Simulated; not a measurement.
Species: Si29H35-CH3 (charge 0, multiplicity 1).

These are the program with PBE-D3(BJ)/def2-SVP values and carry that method's errors. No frequencies were computed at this level.

Input:
```yaml
crystal:
  periodic: [false, false, false]
  atoms:
    - { symbol: C, position_ang: [-3.617904, -3.62323, 1.032302] }
    - { symbol: Si, position_ang: [-2.541356, -2.548189, -0.126435] }
    - { symbol: Si, position_ang: [-3.918845, -1.299076, -1.56306] }
    - { symbol: Si, position_ang: [-2.545942, 0.123489, -2.803612] }
    - { symbol: Si, position_ang: [-1.286537, -1.300032, -4.157095] }
    - { symbol: Si, position_ang: [0.137004, -2.552205, -2.796847] }
    - { symbol: Si, position_ang: [-1.284005, -3.926187, -1.555449] }
    - { symbol: Si, position_ang: [1.578761, -1.217462, -1.457858] }
    - { symbol: Si, position_ang: [2.918117, 0.233833, -2.78387] }
    - { symbol: Si, position_ang: [4.273264, 1.663828, -1.530783] }
    - { symbol: Si, position_ang: [2.912716, 2.920289, -0.110612] }
    - { symbol: Si, position_ang: [1.655694, 4.274104, -1.53686] }
    - { symbol: Si, position_ang: [0.232593, 2.91202, -2.790153] }
    - { symbol: Si, position_ang: [1.66245, 1.657076, -4.142561] }
    - { symbol: Si, position_ang: [-1.218293, 1.571762, -1.464784] }
    - { symbol: Si, position_ang: [-2.560164, 2.898607, -0.017069] }
    - { symbol: Si, position_ang: [-1.310043, 4.264196, 1.404741] }
    - { symbol: Si, position_ang: [0.122419, 2.917594, 2.663161] }
    - { symbol: Si, position_ang: [-1.298207, 1.667328, 4.0298] }
    - { symbol: Si, position_ang: [-2.547736, 0.235009, 2.675897] }
    - { symbol: Si, position_ang: [-3.91486, 1.64385, 1.411803] }
    - { symbol: Si, position_ang: [-1.20584, -1.205697, 1.338811] }
    - { symbol: Si, position_ang: [0.235592, -2.541114, 2.682139] }
    - { symbol: Si, position_ang: [1.661038, -1.284179, 4.036824] }
    - { symbol: Si, position_ang: [2.910954, 0.136775, 2.669569] }
    - { symbol: Si, position_ang: [4.264267, -1.294779, 1.417639] }
    - { symbol: Si, position_ang: [2.905687, -2.552519, -0.003925] }
    - { symbol: Si, position_ang: [1.652108, -3.907137, 1.425881] }
    - { symbol: Si, position_ang: [1.577509, 1.584948, 1.333781] }
    - { symbol: Si, position_ang: [0.184695, 0.185034, -0.064272] }
    - { symbol: H, position_ang: [-4.273517, -4.287086, 0.475299] }
    - { symbol: H, position_ang: [-4.243762, -3.004577, 1.669888] }
    - { symbol: H, position_ang: [-2.999998, -4.240739, 1.678781] }
    - { symbol: H, position_ang: [-4.636191, -2.204587, -2.480357] }
    - { symbol: H, position_ang: [-5.026816, -0.608273, -0.896976] }
    - { symbol: H, position_ang: [-3.377761, 1.001448, -3.652757] }
    - { symbol: H, position_ang: [-2.190901, -2.2084, -4.883556] }
    - { symbol: H, position_ang: [-0.599649, -0.614098, -5.253765] }
    - { symbol: H, position_ang: [1.018942, -3.383822, -3.642065] }
    - { symbol: H, position_ang: [-2.184428, -4.650531, -2.472207] }
    - { symbol: H, position_ang: [-0.59022, -5.028733, -0.88349] }
    - { symbol: H, position_ang: [3.76699, -0.634459, -3.625952] }
    - { symbol: H, position_ang: [5.368447, 0.982094, -0.837734] }
    - { symbol: H, position_ang: [4.998466, 2.571447, -2.43726] }
    - { symbol: H, position_ang: [3.752001, 3.764129, 0.765386] }
    - { symbol: H, position_ang: [0.968594, 5.368367, -0.847672] }
    - { symbol: H, position_ang: [2.563181, 5.000414, -2.442554] }
    - { symbol: H, position_ang: [-0.635731, 3.756279, -3.63683] }
    - { symbol: H, position_ang: [0.977079, 0.966826, -5.236722] }
    - { symbol: H, position_ang: [2.569446, 2.564461, -4.867523] }
    - { symbol: H, position_ang: [-3.409421, 3.738981, -0.886541] }
    - { symbol: H, position_ang: [-2.218724, 4.986128, 2.313118] }
    - { symbol: H, position_ang: [-0.627117, 5.361209, 0.716175] }
    - { symbol: H, position_ang: [0.989289, 3.767396, 3.505753] }
    - { symbol: H, position_ang: [-2.209465, 2.573079, 4.751726] }
    - { symbol: H, position_ang: [-0.61229, 0.981801, 5.127242] }
    - { symbol: H, position_ang: [-3.387178, -0.643744, 3.518562] }
    - { symbol: H, position_ang: [-5.006893, 0.945415, 0.729594] }
    - { symbol: H, position_ang: [-4.646533, 2.550464, 2.314553] }
    - { symbol: H, position_ang: [-0.643, -3.380853, 3.524703] }
    - { symbol: H, position_ang: [0.970936, -0.597869, 5.131144] }
    - { symbol: H, position_ang: [2.567466, -2.191415, 4.762967] }
    - { symbol: H, position_ang: [3.755879, 1.007768, 3.512812] }
    - { symbol: H, position_ang: [4.987139, -2.199014, 2.329688] }
    - { symbol: H, position_ang: [5.360643, -0.60983, 0.730071] }
    - { symbol: H, position_ang: [3.750421, -3.401175, -0.86975] }
    - { symbol: H, position_ang: [0.95991, -5.004524, 0.745945] }
    - { symbol: H, position_ang: [2.559629, -4.631815, 2.333403] }
basis:
  gaussian: { orbitals: def2-svp }
hamiltonian:
  xc: pbe
  dispersion: d3bj
relax:
  max_steps: 150
  f_tol: 0.02
scf:
  lower_state_search: light
```

Output:

```
Functional definition: PBE
8046 factors; their error is unknown
mean field evaluation 1: about -229911.2757 eV, gradient 6.5e1 eV
mean field evaluation 2: about -229888.6740 eV, gradient 1.1e2 eV
mean field evaluation 4: about -229923.8136 eV, gradient 2.0e1 eV
mean field evaluation 8: about -229925.1424 eV, gradient 6.1e-1 eV
mean field evaluation 16: about -229924.2388 eV, gradient 2.0e-2 eV
mean field -229924.23875735 eV, -8449.5599260861 hartree, gradient 4.5e-5 eV, S^2 0.000000; 0 other end points of the search recorded, 0 dependent functions left out
reference -229924.23885653 eV, -8449.5599297309 hartree; 225, 225 occupied and 501, 501 virtual orbitals, 8046 factors
relax step   1: F+E_penalty+E_count = -229929.54539777 eV  Δ(F+E_penalty+E_count) = +0.000e0 eV  max|allowed force component| = 6.805e-1 eV/Å  Δτ_max = 0.0000 Å  (38 SCF iters, accepted)
these checks for a lower state are left out or cut short: starts, cluster_reference, orbital_swaps, neighbouring_geometries, increment
8046 factors; their error is unknown
mean field evaluation 32: about -229924.8745 eV, gradient 2.4e-5 eV
mean field -229924.87450155 eV, -8449.5832892544 hartree, gradient 2.4e-5 eV, S^2 0.000000; 0 other end points of the search recorded, 0 dependent functions left out
reference -229924.87460126 eV, -8449.5832929189 hartree; 225, 225 occupied and 501, 501 virtual orbitals, 8046 factors
relax step   2: F+E_penalty+E_count = -229930.26937695 eV  Δ(F+E_penalty+E_count) = -7.240e-1 eV  max|allowed force component| = 3.428e-1 eV/Å  Δτ_max = 0.1938 Å  (33 SCF iters, accepted)
these checks for a lower state are left out or cut short: starts, cluster_reference, orbital_swaps, neighbouring_geometries, increment
8046 factors; their error is unknown
mean field -229925.15273996 eV, -8449.5935143274 hartree, gradient 1.1e-5 eV, S^2 0.000000; 0 other end points of the search recorded, 0 dependent functions left out
reference -229925.15284001 eV, -8449.5935180042 hartree; 225, 225 occupied and 501, 501 virtual orbitals, 8046 factors
relax step   3: F+E_penalty+E_count = -229930.49901407 eV  Δ(F+E_penalty+E_count) = -2.296e-1 eV  max|allowed force component| = 7.651e-2 eV/Å  Δτ_max = 0.1007 Å  (34 SCF iters, accepted)
these checks for a lower state are left out or cut short: starts, cluster_reference, orbital_swaps, neighbouring_geometries, increment
8046 factors; their error is unknown
mean field -229925.16187777 eV, -8449.5938501359 hartree, gradient 2.2e-5 eV, S^2 0.000000; 0 other end points of the search recorded, 0 dependent functions left out
reference -229925.16197778 eV, -8449.5938538110 hartree; 225, 225 occupied and 501, 501 virtual orbitals, 8046 factors
relax step   4: F+E_penalty+E_count = -229930.51956598 eV  Δ(F+E_penalty+E_count) = -2.055e-2 eV  max|allowed force component| = 4.733e-2 eV/Å  Δτ_max = 0.0383 Å  (35 SCF iters, accepted)
these checks for a lower state are left out or cut short: starts, cluster_reference, orbital_swaps, neighbouring_geometries, increment
8046 factors; their error is unknown
mean field -229925.15932583 eV, -8449.5937563538 hartree, gradient 2.0e-5 eV, S^2 0.000000; 0 other end points of the search recorded, 0 dependent functions left out
reference -229925.15942583 eV, -8449.5937600286 hartree; 225, 225 occupied and 501, 501 virtual orbitals, 8046 factors
relax step   5: F+E_penalty+E_count = -229930.52170665 eV  Δ(F+E_penalty+E_count) = -2.141e-3 eV  max|allowed force component| = 5.817e-3 eV/Å  Δτ_max = 0.0148 Å  (35 SCF iters, accepted)
8046 factors; their error is unknown
mean field evaluation 64: about -229926.0587 eV, gradient 6.8e-1 eV
mean field -229925.15932583 eV, -8449.5937563538 hartree, gradient 2.0e-5 eV, S^2 0.000000; 1 other end points of the search recorded, 0 dependent functions left out
reference -229925.15942583 eV, -8449.5937600287 hartree; 225, 225 occupied and 501, 501 virtual orbitals, 8046 factors
Total energy: -229930.52180665 eV, -8449.7908238891 hartree
Atom 0 at    -3.637751    -3.644149     1.089859 Å, force    -0.003202    -0.003070    -0.000049 eV/Å
Atom 1 at    -2.556819    -2.563612    -0.049945 Å, force    -0.003317    -0.003313     0.002421 eV/Å
Atom 2 at    -3.882697    -1.298299    -1.537052 Å, force    -0.001208    -0.002071    -0.001582 eV/Å
Atom 3 at    -2.531057     0.173414    -2.791659 Å, force    -0.001384    -0.000792     0.000635 eV/Å
Atom 4 at    -1.273822    -1.287574    -4.151990 Å, force    -0.000816    -0.000830    -0.002415 eV/Å
Atom 5 at     0.186980    -2.537518    -2.784769 Å, force    -0.000659    -0.001432     0.000681 eV/Å
Atom 6 at    -1.283626    -3.890047    -1.529796 Å, force    -0.002060    -0.001177    -0.001594 eV/Å
Atom 7 at     1.545974    -1.173384    -1.422851 Å, force    -0.000255     0.000990     0.000216 eV/Å
Atom 8 at     2.911829     0.189831    -2.779041 Å, force     0.000249    -0.000804    -0.000133 eV/Å
Atom 9 at     4.267215     1.658663    -1.523944 Å, force     0.002306     0.000599    -0.000579 eV/Å
Atom 10 at     2.901279     2.909029    -0.061072 Å, force     0.000003     0.000010     0.000087 eV/Å
Atom 11 at     1.650540     4.268106    -1.529994 Å, force     0.000572     0.002306    -0.000561 eV/Å
Atom 12 at     0.188669     2.905675    -2.785580 Å, force    -0.000836     0.000295    -0.000090 eV/Å
Atom 13 at     1.661885     1.656423    -4.141591 Å, force    -0.000101    -0.000119    -0.003621 eV/Å
Atom 14 at    -1.174102     1.539303    -1.429473 Å, force     0.000989    -0.000228     0.000258 eV/Å
Atom 15 at    -2.544882     2.895131    -0.070337 Å, force     0.000380     0.000618    -0.000510 eV/Å
Atom 16 at    -1.300459     4.259272     1.399217 Å, force    -0.000646     0.003125     0.000389 eV/Å
Atom 17 at     0.168293     2.902739     2.652980 Å, force     0.000561     0.000301     0.000391 eV/Å
Atom 18 at    -1.299052     1.647926     4.010303 Å, force    -0.000565     0.000341     0.003051 eV/Å
Atom 19 at    -2.538483     0.176998     2.643732 Å, force    -0.000671     0.001806     0.000285 eV/Å
Atom 20 at    -3.904806     1.640464     1.394796 Å, force    -0.002276     0.000902    -0.000079 eV/Å
Atom 21 at    -1.178920    -1.179019     1.273488 Å, force     0.002884     0.002919    -0.001058 eV/Å
Atom 22 at     0.177471    -2.531818     2.650050 Å, force     0.001942    -0.000622     0.000377 eV/Å
Atom 23 at     1.641480    -1.284948     4.017313 Å, force     0.000341    -0.000587     0.003077 eV/Å
Atom 24 at     2.895678     0.182625     2.659660 Å, force     0.000278     0.000574     0.000377 eV/Å
Atom 25 at     4.259493    -1.285020     1.412524 Å, force     0.003146    -0.000616     0.000395 eV/Å
Atom 26 at     2.902437    -2.537004    -0.057170 Å, force     0.000638     0.000402    -0.000417 eV/Å
Atom 27 at     1.648492    -3.896894     1.408623 Å, force     0.000992    -0.002278    -0.000024 eV/Å
Atom 28 at     1.536682     1.544044     1.294557 Å, force    -0.001874    -0.001847    -0.000069 eV/Å
Atom 29 at     0.184878     0.185210    -0.068840 Å, force    -0.001219    -0.001228    -0.001968 eV/Å
Atom 30 at    -4.295689    -4.306064     0.491080 Å, force     0.005817     0.005764     0.003391 eV/Å
Atom 31 at    -4.272080    -3.004178     1.735959 Å, force    -0.000179     0.000483    -0.000390 eV/Å
Atom 32 at    -2.997989    -4.274352     1.740180 Å, force     0.000506    -0.000419    -0.000397 eV/Å
Atom 33 at    -4.506108    -2.269819    -2.514186 Å, force     0.001110     0.001416    -0.000187 eV/Å
Atom 34 at    -5.007395    -0.584098    -0.836668 Å, force    -0.000625     0.000797     0.000211 eV/Å
Atom 35 at    -3.398458     1.059171    -3.656870 Å, force    -0.000039    -0.000150     0.000229 eV/Å
Atom 36 at    -2.243521    -2.261341    -4.780100 Å, force     0.000410     0.000396     0.001451 eV/Å
Atom 37 at    -0.556102    -0.570954    -5.262255 Å, force     0.000019     0.000012    -0.000500 eV/Å
Atom 38 at     1.077149    -3.404777    -3.645585 Å, force    -0.000112    -0.000043     0.000231 eV/Å
Atom 39 at    -2.250542    -4.519869    -2.507370 Å, force     0.001366     0.001184    -0.000255 eV/Å
Atom 40 at    -0.567307    -5.010028    -0.824030 Å, force     0.000670    -0.000636     0.000122 eV/Å
Atom 41 at     3.781607    -0.694070    -3.643691 Å, force    -0.000348     0.000170     0.000181 eV/Å
Atom 42 at     5.379801     0.945991    -0.805733 Å, force     0.000160     0.000105    -0.000250 eV/Å
Atom 43 at     4.892725     2.631962    -2.495767 Å, force    -0.001694     0.000314     0.000159 eV/Å
Atom 44 at     3.763388     3.775608     0.828489 Å, force    -0.000397    -0.000407    -0.000393 eV/Å
Atom 45 at     0.932806     5.380094    -0.815901 Å, force     0.000126     0.000160    -0.000265 eV/Å
Atom 46 at     2.624326     4.894427    -2.500800 Å, force     0.000329    -0.001719     0.000144 eV/Å
Atom 47 at    -0.695516     3.770943    -3.654456 Å, force     0.000166    -0.000343     0.000192 eV/Å
Atom 48 at     0.951473     0.941470    -5.257695 Å, force     0.000584     0.000594    -0.000148 eV/Å
Atom 49 at     2.635485     2.631128    -4.762137 Å, force     0.000452     0.000455     0.001600 eV/Å
Atom 50 at    -3.411703     3.758457    -0.958475 Å, force     0.000729     0.000088     0.000314 eV/Å
Atom 51 at    -2.275925     4.880269     2.371796 Å, force    -0.000218    -0.001417    -0.000161 eV/Å
Atom 52 at    -0.588081     5.375108     0.685865 Å, force     0.000286     0.000190     0.000519 eV/Å
Atom 53 at     1.050224     3.771499     3.520748 Å, force    -0.000424    -0.000815     0.000190 eV/Å
Atom 54 at    -2.277018     2.618605     4.630378 Å, force    -0.000335    -0.000220    -0.001771 eV/Å
Atom 55 at    -0.585943     0.936706     5.127045 Å, force    -0.000358    -0.000284     0.000162 eV/Å
Atom 56 at    -3.404319    -0.711010     3.509900 Å, force    -0.000763    -0.000937    -0.001161 eV/Å
Atom 57 at    -5.015801     0.922504     0.679227 Å, force    -0.000629     0.000603    -0.000303 eV/Å
Atom 58 at    -4.533385     2.612316     2.366182 Å, force     0.002144     0.000045     0.000748 eV/Å
Atom 59 at    -0.710209    -3.398076     3.516134 Å, force    -0.000956    -0.000748    -0.001196 eV/Å
Atom 60 at     0.925486    -0.571070     5.130508 Å, force    -0.000285    -0.000354     0.000155 eV/Å
Atom 61 at     2.613302    -2.258694     4.642223 Å, force    -0.000241    -0.000301    -0.001750 eV/Å
Atom 62 at     3.759805     1.068996     3.527530 Å, force    -0.000818    -0.000396     0.000201 eV/Å
Atom 63 at     4.881297    -2.256281     2.388783 Å, force    -0.001433    -0.000218    -0.000162 eV/Å
Atom 64 at     5.374720    -0.570853     0.700003 Å, force     0.000184     0.000260     0.000574 eV/Å
Atom 65 at     3.770352    -3.403498    -0.941142 Å, force     0.000103     0.000729     0.000313 eV/Å
Atom 66 at     0.936304    -5.012589     0.694614 Å, force     0.000552    -0.000605    -0.000347 eV/Å
Atom 67 at     2.620044    -4.519103     2.384418 Å, force    -0.000051     0.002074     0.000658 eV/Å
Dipole moment:    -0.141809    -0.141871     0.083147 e Å
```

Cost: around 21 core-minutes (rough).
